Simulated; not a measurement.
Reactions of C3H8BCl, SMILES `BCCCCl`.

Calculated with an electronic-structure code (gas phase, PBE0-D4/def2-TZVP geometries, no zero-point term in ΔE). CCSD(T)/CBS adds triple-zeta CCSD(T) − MP2 to the extrapolated MP2 energy (def2 sets, frozen cores). This one scheme is used for every species, atoms too. Functionals use def2-TZVPP. B3LYP here is the variant with VWN-RPA as its local correlation; programs differ in this. Open shells (•) are unrestricted, without spin–orbit coupling. Spin–orbit coupling would lower the free atoms: a little for B, C, Cl. One conformer a species, not always the lowest. Close contacts that the SMILES don't draw, and that count in the energies: Cl···B 2.09 Å in `BC(C)(C)Cl`; Cl···B 2.13 Å in `BC(Cl)CC`.

| reaction | MP2/CBS(def2) (kJ/mol) | B2PLYP (kJ/mol) | B3LYP-D4 (kJ/mol) | ωB97X-V (kJ/mol) |
| --- | --- | --- | --- | --- |
| `BCCCCl` + `N=C=O` → `BN=C=O` + `CCCCl` | -113 | -119 | -119 | -111 |
| `BCCCCl` → `BC(C)(C)Cl` | -33 | -26 | -27 | -23 |
| `BCCCCl` → B• + 3 C• + Cl• + 8 H• | 4887 | 4794 | 4844 | 4850 |
| `BCCCCl` → `CC(C)BCl` | -160 | -156 | -154 | -153 |
| `BCCCCl` + `N=CO` → `BOC=N` + `CCCCl` | -111 | -116 | -115 | -110 |
| `BCCCCl` → `BC(Cl)CC` | -16 | -13 | -12 | -9 |

Problem. Give the CCSD(T)/CBS values in the same order. (An estimate is asked.)

Solution. The program gave: -110, -28, 4829, -156, -112, -13 kJ/mol.

Largest T1 diagnostic: 0.018, for `N=C=O`.

Wall times of runs on species here (4 to 13 atoms): PBE0-D4/def2-TZVPP single point (9 runs), 0.85 to 4.2 s each; wB97X-V/def2-TZVPP single point (9 runs), 2.7 to 12 s each; PBE0-D4/def2-TZVP relaxation (9 runs), 8 to 49 s each; CCSD(T)/def2-TZVPP single point (9 runs), 3.2 s to 7.6 min each. They ran on 2 to 4 threads of various AMD EPYC and Arm Neoverse processors (where recorded). Some hosts were shared, so the times are rough. The program was a development build.
